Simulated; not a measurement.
Minus the highest occupied eigenvalue as an estimate of the ionisation energy, Ac80+ to Ac88+. The LB94 potential has the -1/r tail that LDA and GGA lack but no energy functional. Method: scalar-relativistic Kohn-Sham, LB94 model potential, spin-polarised, spherical densities, finite nucleus; open shells are filled with parallel spins first (spin-orbit coupling, left out, can overturn this in heavy ions); Fermi nuclear charge, rms radius 5.6697 fm; computed with a radial shooting solver on a logarithmic mesh with Libxc functionals.

species  configuration     HOMO  -e(HOMO) (eV)  <r> (bohr)  IE, NIST (eV)    kind
Ac80+     [He] 2s2 2p5  2p down          24744      0.0543          23890  theory
Ac81+     [He] 2s2 2p4  2p down          25162      0.0541          24340  theory
Ac82+     [He] 2s2 2p3    2p up          25680      0.0537          24760  theory
Ac83+     [He] 2s2 2p2    2p up          26111      0.0535          28610  theory
Ac84+     [He] 2s2 2p1    2p up          26539      0.0532          29160  theory
Ac85+         [He] 2s2       2s          29939      0.0581          29850  theory
Ac86+         [He] 2s1    2s up          30366      0.0579        30293.1  theory
Ac87+             [He]       1s         120274      0.0143         119946  theory
Ac88+              1s1    1s up         122101      0.0142         122063  theory

Reference values: NIST Atomic Spectra Database (exp. = measured, semi-emp. = semi-empirical, theory = theoretical value adopted there). Open shells are spherical and high-spin; term and fine-structure splittings are not resolved. Spin-orbit splitting is averaged out at the scalar-relativistic level.

Timing: 9 timed runs behind this took 0.03 to 0.1 s of wall time each (median 0.07 s), on one thread (processor not recorded).
